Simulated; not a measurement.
Species: Md XXVI. Configuration: [Xe] 4f14 5d8.

Calculated with a radial shooting solver on a logarithmic mesh with Libxc functionals: scalar-relativistic Kohn-Sham, LDA (Slater exchange, VWN5 correlation), spin-polarised, spherical densities, finite nucleus; open shells are filled with parallel spins first (spin-orbit coupling, left out, can overturn this in heavy ions); Fermi nuclear charge, rms radius 5.89 fm (estimated from 0.836 A^(1/3) + 0.57 fm).

Energy parts (hartree):
part                       energy
total                 -35359.9655
kinetic                43480.4711
electron-nucleus      -89439.2983
Hartree                11116.0741
exchange-correlation    -517.2124

Orbitals (lengths in bohr, moments of r in powers of bohr; r(max) is where P^2 peaks):
| orbital | occ. | eigenvalue (hartree) | <r^4> | <1/r> | <r> | r(max) |
|---|---|---|---|---|---|---|
| 1s up | 1 | -5393.027 | 1.173e-07 | 146.6 | 0.01181 | 0.006782 |
| 1s down | 1 | -5393.026 | 1.173e-07 | 146.6 | 0.01181 | 0.006782 |
| 2s up | 1 | -1065.663 | 0.00001528 | 34.63 | 0.04953 | 0.04157 |
| 2s down | 1 | -1065.639 | 0.00001528 | 34.63 | 0.04953 | 0.04157 |
| 2p up | 3 | -857.7377 | 0.00001548 | 27.26 | 0.04752 | 0.03661 |
| 2p down | 3 | -857.7158 | 0.00001548 | 27.26 | 0.04752 | 0.03661 |
| 3s up | 1 | -294.3461 | 0.0005365 | 12.64 | 0.1281 | 0.1185 |
| 3s down | 1 | -294.3322 | 0.0005365 | 12.64 | 0.1281 | 0.1185 |
| 3p up | 3 | -237.8109 | 0.0006926 | 10.60 | 0.1346 | 0.1237 |
| 3p down | 3 | -237.7964 | 0.0006925 | 10.60 | 0.1346 | 0.1237 |
| 3d up | 5 | -195.6301 | 0.0005422 | 9.716 | 0.1231 | 0.1016 |
| 3d down | 5 | -195.6104 | 0.0005422 | 9.716 | 0.1231 | 0.1016 |
| 4s up | 1 | -95.67816 | 0.01024 | 5.562 | 0.2742 | 0.2623 |
| 4s down | 1 | -95.65447 | 0.01024 | 5.561 | 0.2742 | 0.2623 |
| 4p up | 3 | -77.19500 | 0.01492 | 4.761 | 0.2992 | 0.2849 |
| 4p down | 3 | -77.17138 | 0.01490 | 4.761 | 0.2992 | 0.2849 |
| 4d up | 5 | -61.08994 | 0.01804 | 4.300 | 0.3083 | 0.2869 |
| 4d down | 5 | -61.06274 | 0.01801 | 4.300 | 0.3082 | 0.2869 |
| 4f up | 7 | -44.98824 | 0.01742 | 3.971 | 0.2959 | 0.2438 |
| 4f down | 7 | -44.96095 | 0.01737 | 3.972 | 0.2958 | 0.2438 |
| 5s up | 1 | -38.84696 | 0.1447 | 2.664 | 0.5400 | 0.5258 |
| 5s down | 1 | -38.75907 | 0.1444 | 2.667 | 0.5396 | 0.5254 |
| 5p up | 3 | -32.50552 | 0.2226 | 2.309 | 0.6001 | 0.5838 |
| 5p down | 3 | -32.40791 | 0.2225 | 2.311 | 0.5999 | 0.5835 |
| 5d up | 5 | -26.45733 | 0.3294 | 2.042 | 0.6571 | 0.6345 |
| 5d down | 3 | -26.35799 | 0.3301 | 2.042 | 0.6572 | 0.6342 |
| 6s up | 0 | -20.57170 | 1.326 | 1.477 | 0.9499 | 0.9599 |
| 6s down | 0 | -20.50807 | 1.334 | 1.473 | 0.9515 | 0.9607 |
| 6p up | 0 | -17.94970 | 1.966 | 1.317 | 1.047 | 1.064 |
| 6p down | 0 | -17.89764 | 1.980 | 1.314 | 1.049 | 1.066 |

The highest occupied level is 5d down at -717.24 eV. The density falls to 0.001 e/bohr^3 at r = 1.57 bohr. The spin density at the nucleus is -71.17 e/bohr^3 (1s -4.83, 2s -20.38, 3s 1.98, 4s 9.65, 5s -57.60). For comparison, the ionisation energy in NIST's Atomic Spectra Database is 723 eV (theoretical). In exact Kohn-Sham theory the highest level is minus the ionisation energy, but local and semilocal functionals leave it too shallow, through self-interaction and a potential that decays too fast; potentials with the right tail come closer. Spin moment in Bohr magnetons: 2. Summed over all electrons, <r^2> = 10.60 bohr^2, which gives a Langevin (diamagnetic) susceptibility term of -8.39 x 10^-6 cm^3/mol. The electron density at the nucleus is 1.489e+07 e/bohr^3 (large components only).

Cost: the calculation behind this took 0.29 s of wall time on one thread (processor not recorded).
